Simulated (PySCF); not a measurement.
**Choosing a basis for TDDFT**

Species: C₂H₃BN₂.
SMILES: `C([BH2-][N+]#C)#N`

TDDFT with PBE0 (PySCF), vertical singlets, core orbitals frozen in the response, spherical d and f functions. Geometry: PBE0-D3(BJ)/def2-SVP; no solvent, vibrations or thermal averaging.

```json
{"basis": "6-31G*", "functions": "76", "diffuse": "no", "S1 (eV)": "5.15", "S2 (eV)": "5.53", "S3 (eV)": "5.85", "S4 (eV)": "6.00", "S5 (eV)": "6.44", "LUMO (eV)": "-1.58", "α (au)": "42.0"}
{"basis": "def2-SVP", "functions": "85", "diffuse": "no", "S1 (eV)": "5.06", "S2 (eV)": "5.45", "S3 (eV)": "5.82", "S4 (eV)": "5.96", "S5 (eV)": "6.38", "LUMO (eV)": "-1.79", "α (au)": "43.4"}
{"basis": "6-31+G*", "functions": "96", "diffuse": "yes", "S1 (eV)": "5.09", "S2 (eV)": "5.46", "S3 (eV)": "5.84", "S4 (eV)": "5.98", "S5 (eV)": "6.43", "LUMO (eV)": "-1.94", "α (au)": "47.5"}
{"basis": "def2-SVPD", "functions": "124", "diffuse": "yes", "S1 (eV)": "5.04", "S2 (eV)": "5.41", "S3 (eV)": "5.82", "S4 (eV)": "5.95", "S5 (eV)": "6.38", "LUMO (eV)": "-2.00", "α (au)": "51.1"}
{"basis": "aug-cc-pVDZ", "functions": "142", "diffuse": "yes", "S1 (eV)": "5.02", "S2 (eV)": "5.37", "S3 (eV)": "5.79", "S4 (eV)": "5.91", "S5 (eV)": "6.37", "LUMO (eV)": "-2.01", "α (au)": "52.0"}
{"basis": "def2-TZVP", "functions": "173", "diffuse": "no", "S1 (eV)": "5.06", "S2 (eV)": "5.42", "S3 (eV)": "5.81", "S4 (eV)": "5.94", "S5 (eV)": "6.40", "LUMO (eV)": "-1.94", "α (au)": "48.9"}
{"basis": "def2-TZVPD", "functions": "212", "diffuse": "yes", "S1 (eV)": "5.03", "S2 (eV)": "5.38", "S3 (eV)": "5.79", "S4 (eV)": "5.91", "S5 (eV)": "6.37", "LUMO (eV)": "-2.01", "α (au)": "52.2"}
{"basis": "aug-cc-pVTZ", "functions": "299", "diffuse": "yes", "S1 (eV)": "5.01", "S2 (eV)": "5.36", "S3 (eV)": "5.77", "S4 (eV)": "5.89", "S5 (eV)": "6.35", "LUMO (eV)": "-2.03", "α (au)": "52.4"}
```

How much do these states and the polarisability depend on the basis?

States are compared by their number. Against the largest diffuse basis here (aug-cc-pVTZ, itself not a converged limit), sets without diffuse functions differ by up to 0.13 eV in S1 and 0.09 eV in S5; the smaller diffuse sets differ by up to 0.08 and 0.08 eV. State by state, the largest deviation of a set without diffuse functions is S1 0.13, S2 0.17, S3 0.08, S4 0.11, S5 0.09 eV. The same number needn't mean the same state in each row. Against aug-cc-pVTZ the polarisability deviates by -20% in 6-31G*, -17% in def2-SVP, -9% in 6-31+G*, -2% in def2-SVPD, -1% in aug-cc-pVDZ, -7% in def2-TZVP, 0% in def2-TZVPD. A single + in a Pople set puts diffuse functions on heavy atoms only.

Time and hardware: 8 timed runs behind this (inputs of 8 atoms) needed 4 to 51 s of wall time each (median 11 s), on one thread of Arm Neoverse V1 or Arm Neoverse V2. For example: TDDFT PBE0/6-31G*, 4 s; TDDFT PBE0/def2-SVP, 4.5 s; TDDFT PBE0/aug-cc-pVDZ, 10 s; TDDFT PBE0/def2-TZVP, 12 s; TDDFT PBE0/aug-cc-pVTZ, 29 s; TDDFT PBE0/def2-SVPD, 51 s. Each time covers all that its run computed. The hosts were shared with other jobs.
